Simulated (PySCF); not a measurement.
## Pu⁵⁶⁺: ionisation energy

Pu⁵⁶⁺ [Kr] 4d2 (3F) → Pu⁵⁷⁺ [Kr] 4d1 (2D), as a difference of total energies. Calculation: PySCF 2.14, in an uncontracted even-tempered set (18 s from 8.3 bohr⁻², ratio 2.5; 14 p from 11 bohr⁻², ratio 2.5; 8 d from 11 bohr⁻², ratio 2.5; 4 f from 44 bohr⁻², ratio 2.7; 3 g from 66 bohr⁻², ratio 2.7); the spin-free X2C one-electron Hamiltonian (Gaussian nucleus). Correlated levels: outer shells: [Ar] 3d10 frozen; virtual orbitals above 40 to 60 times the deepest correlated orbital energy dropped. The calculations carry no spin-orbit coupling.

```tsv
method	ionisation energy (eV)
UHF	3413.8
LDA	3415.2
PBE	3415.6
r2SCAN	3415.5
SCS-MP2 (outer shells)	3413.5
```

Estimate what MP2 (outer shells) gives.

3413.5 eV, closest to SCS-MP2 (outer shells) among the rows shown.

Estimate what PBE0 gives.

3415.6 eV, closest to PBE among the rows shown.

Spin-orbit coupling is strong in these open shells (close to jj coupling). The scalar numbers leave it out and a first-order estimate fails, so it can dominate the gap to the real levels.

Breit and QED terms and the two-electron picture change are absent.

For comparison: 3449 ± 5 eV (theoretical estimate listed by NIST; NIST Atomic Spectra Database, ionization energies).
